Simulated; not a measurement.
Problem. The mean radii <r> (bohr) of the occupied orbitals of an atom or ion are listed with their occupations. Method: scalar-relativistic Kohn-Sham, SOGGA, spin-unpolarised, spherical densities, finite nucleus; Fermi nuclear charge, rms radius of each element as measured or else 0.836 A^(1/3) + 0.57 fm; computed with a radial shooting solver on a logarithmic mesh with Libxc functionals.

| orbital | occ. | <r> |
|---|---|---|
| 1s | 2 | 0.01143 |
| 2s | 2 | 0.04791 |
| 2p | 6 | 0.04633 |
| 3s | 2 | 0.1240 |
| 3p | 6 | 0.1310 |
| 3d | 10 | 0.1200 |
| 4s | 2 | 0.2645 |
| 4p | 6 | 0.2895 |
| 4d | 10 | 0.2976 |
| 4f | 14 | 0.2838 |
| 5s | 2 | 0.5110 |
| 5p | 4 | 0.5648 |
| 5d | 4 | 0.6094 |
| 5f | 2 | 0.6507 |

Name the element and its charge.

Solution. Z = 103, lawrencium, charge +31: Lr31+ in [Kr] 4d10 4f14 5s2 5p4 5d4 5f2. The 1s radius gives Z: for a bare nucleus <r> = (2 gamma + 1)/(2Z) with gamma = sqrt(1 - (Z/c)^2), 0.01126 bohr for Z = 103, and screening makes it slightly larger (0.01143 here). The occupations add up to 72, and the charge is Z minus that.

Cost: the calculation behind this took 0.17 s (wall time) on one thread (processor not recorded).
